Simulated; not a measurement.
Calculated with an electronic-structure code (gas phase, PBE0-D4/def2-TZVP geometries, no zero-point term in ΔE). CCSD(T)/CBS adds triple-zeta CCSD(T) − MP2 to the extrapolated MP2 energy (def2 sets, frozen cores). This one scheme is used for every species. DFT in def2-TZVPP. def2 core potentials past Kr. For In outer-core shells are correlated without core-valence functions, which leaves a few kJ/mol of doubt a bond. Each species was taken in one conformer, which may not be the lowest. Close contacts that the SMILES don't draw, and that count in the energies: In···S 2.82 Å in `CS[CH](O)[InH2]`.

`CS[CH](O)[InH2]` + `O=CO` → `O=[CH][InH2]` + `CSC(O)O`  (formal exchange of groups at the In–C bond)

`CS[CH](O)[InH2]`:

```xyz
12

C     0.591    0.808   -1.605
S     0.456   -0.791   -0.789
C    -0.883   -0.414    0.461
O    -1.745   -1.489    0.624
In    0.686   -0.171    1.948
H    -0.311    1.014   -2.183
H     1.447    0.761   -2.277
H     0.759    1.605   -0.880
H    -1.377    0.490    0.089
H    -2.208   -1.658   -0.205
H     1.411    1.391    1.975
H     1.175   -1.547    2.841
```

`O=CO`:

```xyz
5

O     0.156   -0.683    1.137
C     0.387   -0.101    0.120
O    -0.533    0.443   -0.680
H     1.389    0.066   -0.299
H    -1.399    0.275   -0.278
```

`O=[CH][InH2]`:

Cartesian coordinates in Å:
```
O -0.875 -1.352 1.173
C -0.639 -0.185 0.988
In 0.546 0.274 -0.826
H -1.023 0.565 1.722
H 2.267 0.220 -0.730
H -0.276 0.478 -2.327
```

`CSC(O)O`:

Cartesian coordinates in Å:
```
C 1.027 -0.760 1.285
S -0.618 -0.967 0.592
C -0.523 0.142 -0.840
O -0.030 1.373 -0.410
O -1.782 0.237 -1.411
H 1.076 -1.407 2.161
H 1.794 -1.076 0.576
H 1.195 0.273 1.583
H 0.120 -0.296 -1.612
H 0.123 1.915 -1.192
H -2.383 0.565 -0.731
```

```csv
level,ΔE (kJ/mol)
PBE0-D4,94.5
B2PLYP,88.0
PBE0,91.1
CCSD/def2-TZVPP,83.5
CCSD(T)/def2-TZVPP,88.3
SCS-MP2/def2-QZVPP,93.2
MP2/CBS(def2),107.0
CCSD/CBS(def2),89.5
```

(1) What does CCSD(T)/CBS give? (Estimate.)

Largest T1 diagnostic among the species: 0.017.

Results:

(1) The program gave: +94.3 kJ/mol. The listed levels differ from it by 0.2, -6.3, -3.2, -10.8, -6.0, -1.1, 12.7, -4.8 kJ/mol.

The D4 term adds +6.1 kJ/mol with B3LYP and +3.4 kJ/mol with PBE0; it sums over pairs of atoms, weighted by their polarisabilities, and B3LYP, whose exchange is more repulsive, gets the larger term. In def2-TZVPP, CCSD(T) changes the Hartree–Fock value by +20.1 kJ/mol (the triples alone add +4.8 kJ/mol) and MP2 changes it by +32.8 kJ/mol.

B3LYP here is the variant with VWN-RPA as its local correlation; programs differ in this.

CCSD(T)/CBS has its own doubt, a few kJ/mol and more with outer-core shells, so smaller differences from it don't rank the levels.

Wall times of runs on species here (5 to 12 atoms): PBE0-D4/def2-TZVPP single point (4 runs), 1.6 to 4.8 s each on 2 to 4 threads, plus one NVIDIA H100 GPU for one of the runs; MP2/def2-QZVPP single point (3 runs), 8 to 22 s each on 2 to 4 threads, plus one NVIDIA H100 GPU for one of the runs; CCSD(T)/def2-TZVPP single point (4 runs), 11 s to 2.9 min each on 2 to 4 threads, plus one NVIDIA H100 GPU for one of the runs; PBE0-D4/def2-TZVP relaxation (4 runs), 11 to 43 s each on 2 to 4 threads, plus one NVIDIA H100 GPU for one of the runs; PBE0-D4/def2-TZVP vibrational analysis (2 runs), 51 to 59 s each on 2 threads; CCSD(T)/def2-QZVPP single point, 8 min on 2 threads. They ran on various AMD EPYC and Arm Neoverse processors. The hosts and some GPUs were shared with other jobs. The program was a development build.
